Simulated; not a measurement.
Values are calculated unless marked as measured or tabulated.
Problem. These are the eigenvalues of the occupied orbitals of an atom or ion with whole-number occupations (hartree). Code: a radial shooting solver on a logarithmic mesh with Libxc functionals. Model: scalar-relativistic Kohn-Sham, PBE, spin-unpolarised, spherical densities, finite nucleus; Fermi nuclear charge, rms radius of each element as measured or else 0.836 A^(1/3) + 0.57 fm.

1s: -4853.604
2s: -926.8842
2p: -755.3975
3s: -238.3556
3p: -191.3254
3d: -153.7058
4s: -62.95045
4p: -47.61543
4d: -33.29847
4f: -18.54533
5s: -14.67341
5p: -9.81254
5d: -5.00176
6s: -2.53142
6p: -1.38805
5f: -0.66358
7s: -0.48800
6f: -0.09236

Which element is it, and in what charge state? The configuration may be excited.

Solution. Z = 97, berkelium, charge +1: Bk+ in [Hg] 5f9 6p5 7s1 6f1. The list shows which subshells hold electrons but not how many an open one holds; the 1s level, -4853.6 hartree, gives Z - s = 98.5 by -(Z - s)^2/2, which with screening and relativity narrows Z to a few neighbours, and the depths of the outer levels then fix element, charge and occupations together.

The run behind this took 0.41 s of wall time on one thread (processor not recorded).
